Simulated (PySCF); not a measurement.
Predicted microwave data (PySCF, PBE0-D3(BJ)/def2-SVP geometry optimisation, gas phase) for one isomer of C4H13GeN:

| Item | Value |
| --- | --- |
| Rotational constants | A = 3158, B = 1787, C = 1510 MHz |
| Dipole components | \|μa\| = 0.39 D, \|μb\| = 0.03 D, \|μc\| = 0.70 D |
| Inertial defect | -108.15 u·Å² |
| κ | -0.66 |

Problem. Which candidate fits, each taken in the one conformer that was computed?
A. GeH2Me(NMeEt) (`[H][Ge]([H])([CH3])[N](C)CC`)
B. GeHMe2(NMe2) (`C[N](C)[GeH]([CH3])[CH3]`)
C. `[H][Ge]([H])([CH3])[NH]C(C)C` (GeH2Me(NHiPr))

Solution. B. It is [H][Ge]([CH3])([CH3])[N](C)C, an asymmetric top, point group C1. The candidates at the same level (rigid rotor, commonest isotopes):

```
                      SMILES  A (MHz)  B (MHz)  C (MHz)  μa (D)  μb (D)  μc (D)  Δ (u·Å²)  point group                        rotor
[H][Ge]([CH3])([CH3])[N](C)C     3158     1787     1510    0.39    0.03    0.70   -108.15           C1               asymmetric top
[H][Ge]([H])([CH3])[NH]C(C)C     4782     1221     1130    0.00    0.90    0.07    -72.49           C1  near-prolate asymmetric top
 [H][Ge]([H])([CH3])[N](C)CC     4159     1420     1181    0.13    0.47    0.13    -49.29           C1               asymmetric top
```

`[H][Ge]([H])([CH3])[N](C)CC` has A 32 % too high; `[H][Ge]([H])([CH3])[NH]C(C)C` has A 51 % too high. No structure here is proved a minimum.

Cost: 3 timed runs behind this (PBE0-D3(BJ)/def2-SVP geometry optimisation; inputs of 19 atoms) took 2.8 to 4.2 min of wall time each, on one thread of various AMD EPYC, Arm Neoverse and Intel Xeon processors. The hosts were shared with other jobs.
